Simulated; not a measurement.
Reactions of `C#[C][GeH2][GaH][NH2]`.

Program: an electronic-structure code. Geometries: PBE0-D4/def2-TZVP. ΔE: electronic, gas phase. CCSD(T)/CBS is the MP2 limit (def2-TZVPP, def2-QZVPP) plus CCSD(T) − MP2 in def2-TZVPP, frozen cores. This one scheme is used for every species, atoms too. DFT in def2-TZVPP. B3LYP here is the variant with VWN-RPA as its local correlation; programs differ in this. Open shells (•) are unrestricted, without spin–orbit coupling. Spin–orbit coupling would lower the free atoms: a little for C; clearly for Ga, Ge. For Ga, Ge, Se outer-core shells are correlated without core-valence functions, so the limit isn't a true one: a few kJ/mol of doubt a bond, and 10 to 20 or more in all where bonds break to atoms. Scalar relativity is left out up to krypton. Each species was taken in one conformer, which may not be the lowest.

```tsv
reaction	CCSD(T)/CBS(def2) (kcal/mol)
`C#[C][GeH2][GaH][NH2]` + H–F → `C#[C][GeH2][F]` + `[NH2][GaH2]`	-1.9
`C#[C][GeH2][GaH][NH2]` + `F[SiH3]` → `[NH2][GaH][SiH3]` + `C#[C][GeH2][F]`	?
`C#[C][GeH2][GaH][NH2]` + H₂ → `[NH2][GaH2]` + `C#[C][GeH3]`	5.8
`C#[C][GeH2][GaH][NH2]` + acetylene → `C#[C][GeH2][C]#C` + `[NH2][GaH2]`	6.6
`C#[C][GeH2][GaH][NH2]` + H₂O → `[NH2][GaH][OH]` + `C#[C][GeH3]`	?
`C#[C][GeH2][GaH][NH2]` → 2 C• + Ga• + Ge• + 6 H• + N•	886.4
`C#[C][GeH2][GaH][NH2]` + `O[SiH2]O` → `[NH2][GaH][O][SiH2]O` + `C#[C][GeH3]`	-9.8
`C#[C][GeH2][GaH][NH2]` + H₂Se → `[NH2][GaH][SeH]` + `C#[C][GeH3]`	-15.8
`C#[C][GeH2][GaH][NH2]` + NH₃ → `[NH2][GaH][NH2]` + `C#[C][GeH3]`	0.9
`C#[C][GeH2][GaH][NH2]` + ethanol → `C[CH2][GaH][NH2]` + `C#[C][GeH2][OH]`	?
```

(1) Fill in the missing values. (Estimate.)

Largest T1 diagnostic: 0.015, for `[NH2][GaH][SiH3]`.

Results:

(1) Computed: `C#[C][GeH2][GaH][NH2]` + `F[SiH3]` → `[NH2][GaH][SiH3]` + `C#[C][GeH2][F]`: +22.9 kcal/mol; `C#[C][GeH2][GaH][NH2]` + H₂O → `[NH2][GaH][OH]` + `C#[C][GeH3]`: -3.6 kcal/mol; `C#[C][GeH2][GaH][NH2]` + ethanol → `C[CH2][GaH][NH2]` + `C#[C][GeH2][OH]`: -11.6 kcal/mol.

Wall times of runs on species here (2 to 12 atoms): PBE0-D4/def2-TZVPP single point (21 runs), 0.05 to 3.8 s each on 2 to 4 threads, plus one NVIDIA H100 GPU for one of the runs; PBE0-D4/def2-TZVP vibrational analysis (19 runs), 0.15 s to 2.8 min each on 2 to 4 threads. They ran on various AMD EPYC and Arm Neoverse processors (where recorded). Some hosts and some GPUs were shared, so the times are rough. The program was a development build.
